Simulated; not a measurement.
All-electron atom: Pa in [Rn] 5f2 6d1 7s2. Method: scalar-relativistic Kohn-Sham, PBE, spin-polarised, spherical densities, finite nucleus; open shells are filled with parallel spins first (spin-orbit coupling, left out, can overturn this in heavy ions); Fermi nuclear charge, rms radius 5.6995 fm; hard spherical wall at 8 bohr; computed with a radial shooting solver on a logarithmic mesh with Libxc functionals.

Unscreened Slater integrals over Kohn-Sham orbitals (hartree). They are taken over the spin-up orbitals.

| integral | value |
|---|---|
| F0(6d,6d) | 0.28943 |
| F2(6d,6d) | 0.15046 |
| F4(6d,6d) | 0.098779 |
| F0(6d,5f) | 0.35421 |
| F2(6d,5f) | 0.12278 |
| F4(6d,5f) | 0.067724 |
| G1(6d,5f) | 0.091042 |
| G3(6d,5f) | 0.062520 |
| G5(6d,5f) | 0.045563 |
| F0(6d,7s) | 0.25325 |
| G2(6d,7s) | 0.10359 |
| F0(6d,6p) | 0.34756 |
| F2(6d,6p) | 0.15339 |
| G1(6d,6p) | 0.15786 |
| G3(6d,6p) | 0.098311 |
| F0(5f,5f) | 0.57656 |
| F2(5f,5f) | 0.27653 |
| F4(5f,5f) | 0.17699 |
| F6(5f,5f) | 0.12865 |
| F0(5f,7s) | 0.28647 |
| G3(5f,7s) | 0.025358 |
| F0(5f,6p) | 0.51405 |
| F2(5f,6p) | 0.24063 |
| G2(5f,6p) | 0.18176 |
| G4(5f,6p) | 0.12985 |
| F0(7s,7s) | 0.23325 |
| F0(7s,6p) | 0.28225 |
| G1(7s,6p) | 0.027972 |
| F0(6p,6p) | 0.48281 |
| F2(6p,6p) | 0.26346 |

Derived for the open shells (J is the average intra-shell exchange parameter used in DFT+U). 5f: F4/F2 = 0.640, F6/F2 = 0.465, J = (286 F2 + 195 F4 + 250 F6)/6435 = 0.02265 hartree. 6d: Racah B = F2/49 - 5 F4/441 = 0.001951 hartree, C = 35 F4/441 = 0.007840 hartree, C/B = 4.02, F4/F2 = 0.657, J = (F2 + F4)/14 = 0.01780 hartree.

Timing: the calculation behind this took 0.26 s (wall time) on one thread (processor not recorded).
